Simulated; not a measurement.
CH₉BSSi₂, SMILES `B[SiH](S)[SiH2]C`, relaxed with RKS PBE-D4/def2-SVP in the Gaussian-basis code of the program from a rough embedded geometry. The force threshold is 0.03 eV/Å; the program also tests the step.

Charge 0, multiplicity 1.

Start:

```xyz
14

B     1.339    0.200    1.749
Si    1.249    0.693   -0.128
S     2.211   -0.797   -1.357
Si   -0.956    0.782   -0.649
C    -1.748   -0.806   -0.379
H     0.945   -0.821    2.133
H     1.948    0.900    2.507
H     1.889    1.946   -0.346
H     1.366   -1.824   -0.771
H    -1.042    1.206   -2.062
H    -1.545    1.887    0.183
H    -2.832   -0.733   -0.585
H    -1.572   -1.072    0.692
H    -1.251   -1.561   -0.986
```

Problem. How much energy does the relaxation release, and in how many steps? (Estimate.)

Solution. The program gave: 54.61 kJ/mol, in 19 steps, 1 of them rejected.

Problem. Which bonds change most? (An estimate is asked.)

Solution. Computed: Si2–Si4 from 2.268 to 2.395 Å; Si4–C5 from 1.795 to 1.893 Å; S3–H9 from 1.454 to 1.363 Å; Si2–H8 from 1.424 to 1.504 Å.

Problem. Give the relaxed structure. (Estimate.)

Solution. The program gave:
```xyz
14

B     1.404    0.296    1.763
Si    1.416    0.591   -0.186
S     1.971   -1.070   -1.493
Si   -0.942    0.896   -0.477
C    -1.761   -0.810   -0.446
H     1.191   -0.810    2.225
H     1.404    1.251    2.517
H     2.125    1.800   -0.730
H     1.622   -2.016   -0.576
H    -1.116    1.550   -1.825
H    -1.544    1.810    0.560
H    -2.828   -0.747   -0.742
H    -1.707   -1.257    0.567
H    -1.238   -1.483   -1.155
```
